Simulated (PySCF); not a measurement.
In(F)2(OH)(OH2) (F2H3InO2), SMILES O.[OH][In]([F])[F] (of its parts, which are bonded in the computed structure), neutral, multiplicity 1.

Coordinates come from a B3LYP-D3(BJ)/def2-SVP optimisation. The def2 effective core potentials stand for the cores of In; spin–orbit coupling is left out. Other conformers were not sampled.

Two levels are set side by side: PBE/def2-TZVP (PySCF) and M06-2X/def2-TZVP (PySCF). Same geometry, gas phase. Differences are taken from unrounded values.

```csv
quantity,M06-2X
orbital gap (eV),9.48
highest occupied level (eV),-10.87
lowest empty level (eV),-1.39
dipole moment (D),3.30
mean polarisability (bohr³),38.4
```

### Question
What does PBE give, and how far is it from M06-2X? (The exact figures need the calculation; the answer reports its results.)

### Answer

```tsv
quantity	PBE	PBE minus M06-2X
orbital gap (eV)	4.15	-5.33
highest occupied level (eV)	-7.29	3.59
lowest empty level (eV)	-3.13	-1.74
dipole moment (D)	3.27	-0.03
mean polarisability (bohr³)	44.0	5.7
```

PBE's occupied levels lie high since its potential decays too fast outside the molecule; exact exchange lowers them and widens the gap. Loosely held outer electrons make PBE densities more polarisable. Differences between two approximate levels are no errors against the true value.

Rough cost on one machine, each run with all the roots and properties that it gave: M06-2X against PBE about 4 times.
